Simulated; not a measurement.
Fractional charge and spin in the 6p shell of actinium: the spin-up occupation runs from 2 to 3 and the spin-down occupation from 2 to 3; the fullest corner is Ac+, [Hg] 7s2 6p(up 3, down 3). All-electron calculation, scalar-relativistic Kohn-Sham, PBE, spin-polarised, spherical densities, finite nucleus; Fermi nuclear charge, rms radius of each element as measured or else 0.836 A^(1/3) + 0.57 fm. Program: a radial shooting solver on a logarithmic mesh with Libxc functionals. Energy (eV) above the fullest corner. The planes named below are the two flat planes that join the four corners, with an edge along up + down = one added electron.

down \ up       2    2.25     2.5    2.75       3
2          74.094  62.539  51.629  41.358  31.718
2.25       62.539  51.680  41.457  31.864  22.891
2.5        51.629  41.457  31.913  22.986  14.669
2.75       41.358  31.864  22.986  14.715   7.042
3          31.718  22.891  14.669   7.042   0.000

Corners above the fullest one (they belong to Ac2+ and the next ion): (up 3, down 2) 31.718 eV, (up 2, down 3) 31.718 eV, (up 2, down 2) 74.094 eV. With half an added electron in each spin the energy lies 0.195 eV from the planes, and with half an added electron in spin up alone -1.277 eV. The planes are only a guide here: the flat-plane condition holds for ground states with one frontier orbital, while this shell lies below other occupied shells, so the corners above the fullest one are inner-hole states and not the ground states of those ions.

Timing: 15 timed runs behind this took 0.4 to 0.43 s of wall time each (median 0.41 s), on one thread (processor not recorded).
